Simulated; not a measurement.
Fm5+, configuration [Rn] 5f9.

Calculated with a radial shooting solver on a logarithmic mesh with Libxc functionals: Dirac Kohn-Sham, PBE, spin-unpolarised, spherical densities, point nucleus; open shells fill j = l - 1/2 first.

Energy parts (hartree):
part                       energy
total                 -34917.9039
kinetic                45295.3046
electron-nucleus      -92277.6779
Hartree                12623.5578
exchange-correlation    -559.0885

Orbitals (lengths in bohr, moments of r in powers of bohr; <r^-3> diverges for s and p1/2; r(max) is where P^2 peaks; r(90%) holds 90 % of the orbital's charge):
orbital,occ.,eigenvalue (hartree),r(90%),r(max),<r>,<r^-3>,small-component weight
1s1/2,2,-5241.718,0.0224,0.006885,0.01196,-,1.56e-01
2s1/2,2,-1013.300,0.0787,0.04243,0.04936,-,3.74e-02
2p1/2,2,-979.0442,0.0677,0.02950,0.03949,-,3.75e-02
2p3/2,4,-763.8338,0.0828,0.03955,0.05089,48050,3.05e-02
3s1/2,2,-264.1840,0.191,0.1205,0.1292,-,1.30e-02
3p1/2,2,-248.7436,0.184,0.1110,0.1208,-,1.29e-02
3p3/2,4,-198.0687,0.212,0.1307,0.1412,12370,1.08e-02
3d3/2,4,-174.7147,0.188,0.09984,0.1211,2220,1.07e-02
3d5/2,6,-165.0002,0.196,0.1049,0.1270,1619,1.03e-02
4s1/2,2,-72.25310,0.399,0.2672,0.2787,-,4.86e-03
4p1/2,2,-65.15510,0.400,0.2626,0.2759,-,4.75e-03
4p3/2,4,-51.39518,0.454,0.2998,0.3147,3419,3.96e-03
4d3/2,4,-40.45588,0.456,0.2864,0.3084,586.5,3.74e-03
4d5/2,6,-38.01845,0.471,0.2967,0.3195,414.9,3.55e-03
4f5/2,6,-23.60700,0.464,0.2476,0.3022,107.6,3.21e-03
4f7/2,8,-22.92985,0.471,0.2520,0.3075,99.52,3.14e-03
5s1/2,2,-18.49214,0.798,0.5435,0.5662,-,1.69e-03
5p1/2,2,-15.57412,0.829,0.5548,0.5834,-,1.59e-03
5p3/2,4,-11.99783,0.942,0.6286,0.6639,884.5,1.29e-03
5d3/2,4,-7.78169,1.05,0.6645,0.7232,131.0,1.07e-03
5d5/2,6,-7.24847,1.09,0.6873,0.7499,91.02,1.01e-03
6s1/2,2,-4.46539,1.70,1.123,1.208,-,4.45e-04
6p1/2,2,-3.54357,1.87,1.205,1.317,-,3.73e-04
6p3/2,4,-2.88481,2.17,1.390,1.523,157.6,2.81e-04
5f5/2,6,-2.57399,1.52,0.8013,0.9848,14.11,5.97e-04
5f7/2,3,-2.48898,1.56,0.8165,1.007,12.78,5.73e-04

The highest occupied level is 5f7/2 at -67.728 eV. The density falls to 0.001 e/bohr^3 at r = 3.05 bohr. Summed over all electrons, <r^2> = 41.43 bohr^2, which gives a Langevin (diamagnetic) susceptibility term of -32.8 x 10^-6 cm^3/mol. For comparison, the ionisation energy in NIST's Atomic Spectra Database is 74 eV (theoretical). In exact Kohn-Sham theory the highest level is minus the ionisation energy, but local and semilocal functionals leave it too shallow, through self-interaction and a potential that decays too fast; potentials with the right tail come closer.

Beside tabulated values, note that spin-unpolarised runs miss the spin-polarisation part of the exchange energy of open shells.

Cost: the calculation behind this took 0.2 s of wall time on one thread (processor not recorded).
